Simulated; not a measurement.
Task: The curium ion Cm3+, [Rn] 5f7. All-electron calculation, non-relativistic Kohn-Sham, PBE, spin-polarised, spherical densities, point nucleus. Program: a radial shooting solver on a logarithmic mesh with Libxc functionals. Every spin shell is full or empty, so the densities are truly spherical. Functionals are evaluated on that one density, not self-consistently. Rank these exchange functionals by their error against the exact value of the orbitals, and give that value: LDA, B88, PBEsol, RPBE, B86b, revTPSS, Tao-Mo, MVS.

Result: Exact: -461.935 hartree. From best to worst, with 100 (|E| - |E exact|)/|E exact| (equal figures are ties): B86b -0.02, MVS +0.03, B88 +0.05, RPBE -0.24, Tao-Mo -0.84, revTPSS -0.90, PBEsol -1.68, LDA -3.51.

Timing: the run behind this took 0.22 s of wall time on one thread (processor not recorded).
